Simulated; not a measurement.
Results of a calculation; reference values are marked as such.
All-electron atom: Es51+ in [Kr] 4d10 4f2. Level of theory: Dirac Kohn-Sham, exchange-only PBE, spin-unpolarised, spherical densities, finite nucleus; open shells fill j = l - 1/2 first; Fermi nuclear charge, rms radius 5.85 fm (estimated from 0.836 A^(1/3) + 0.57 fm) (a radial shooting solver on a logarithmic mesh with Libxc functionals).

Radial electron density D(r) = 4 pi r^2 rho(r):

```
   r/bohr * D(r) (the largest magnitude, 195, reaches the edge; | marks zero)
0.0008225 |       *
 0.001046 |         *
 0.001319 |            *
 0.001676 |                *
 0.002131 |                     *
 0.002709 |                           *
 0.003444 |                                *
 0.004378 |                                      *
 0.005566 |                                          *
 0.007075 |                                            *
 0.008923 |                                            *
  0.01134 |                                         *
  0.01442 |                                       *
  0.01833 |                                       *
   0.0233 |                                           *
  0.02963 |                                                  *
  0.03766 |                                                      *
  0.04788 |                                                   *
  0.06038 |                                             *
  0.07676 |                                             *
  0.09758 |                                                   *
    0.124 |                                               *
   0.1577 |                               *
   0.2005 |                        *
   0.2548 |                           *
    0.324 |                     *
   0.4086 |        *
   0.5194 | *
   0.6603 *
   0.8394 *
```

D(r) has 4 maxima, at r = 0.00760, 0.0380, 0.103, 0.261 bohr, and minima at 0.0163, 0.0670, 0.197 bohr, inside which lie 2.12, 10.90, 29.48 electrons.

The run behind this took 0.12 s on one thread (processor not recorded).
